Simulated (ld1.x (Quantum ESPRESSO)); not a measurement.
No (Z = 102), PAW: configuration errors across variants

| Quantity | Value |
| --- | --- |
| Element | No |
| Generator | ld1.x (Quantum ESPRESSO) 7.5 |
| Type | PAW |
| Functional | PBE |
| Relativity | fully relativistic |
| Frozen core | [Xe] 4f14 5d10 |
| Valence charge | 24 |
| Reference configuration | 5f14 6s2 6p6 6d0 7s1.5 7p0 (charge +0.5) |
| Partial waves | 6s (bound): rcut 1.55, rcutus 1.60 bohr; 7s (bound): rcut 1.55, rcutus 1.60 bohr; 6p (bound): rcut 2.05, rcutus 2.40 bohr; 7p (bound, empty): rcut 2.05, rcutus 2.40 bohr; 6d (bound, empty): rcut 2.35, rcutus 3.05 bohr; 6d channel at 4 Ry: rcut 2.35, rcutus 3.05 bohr; 5f (bound): rcut 0.85, rcutus 1.05 bohr; 5f channel at 1.7 Ry: rcut 0.85, rcutus 1.05 bohr |
| Local potential | all-electron potential smoothed inside 2.30 bohr (lloc = -2) |
| Core correction | a·sin(br)/r model core, default radius (core density twice the valence density) |
| Augmentation charge | PSQ, radius 0.65 bohr |

Open shells are filled in proportion to 2j + 1 (rel_dist='average').

All-electron excitation energies from the reference (eV): (1) 5f14 6s2 6p6 6d0 7s2 7p0 -2.748; (2) 5f14 6s2 6p6 6d0 7s1 7p0 4.165; (3) 5f14 6s2 6p6 6d0 7s0 7p0 17.125; (4) 5f14 6s2 6p6 6d0.5 7s1.5 7p0 -0.826; (5) 5f14 6s2 6p5 6d0 7s2 7p0 30.168; (6) 5f14 6s1 6p6 6d0 7s2 7p0 66.912.

The default core radius of the base comes out at 0.73 bohr.

5 further variants failed, have other tests or another functional or relativity, and are left out.

Errors AE − PS in meV (a dash: test not solved or not reliable):

| change | (1) | (2) | (3) | (4) | (5) | (6) | bound ghosts |
| --- | --- | --- | --- | --- | --- | --- | --- |
| base | 0.0 | -0.1 | -0.2 | 0.0 | 0.0 | -0.1 | not determined |
| core correction a·sin(br)/r model core inside 0.94 bohr | 0.0 | -0.1 | -0.2 | 0.0 | -0.9 | -0.8 | not determined |
| local potential all-electron potential smoothed inside 0.85 bohr (lloc = -2) | 0.0 | 0.0 | -0.3 | +0.1 | -17 | -42 | not determined |
| augmentation PSQ, inside the norm-conserving radii | – | – | – | – | – | – | not determined |

(1) Give the same row for: local potential all-electron potential smoothed inside 3.38 bohr (lloc = -2).

Answers

(1) -0.1, -0.3, -1.2, -0.6, –, –; bound ghosts: not determined.

Run times: 5 timed runs behind this needed 3.7 to 5.4 s of wall time each (median 5.3 s), on one thread (processor not recorded).
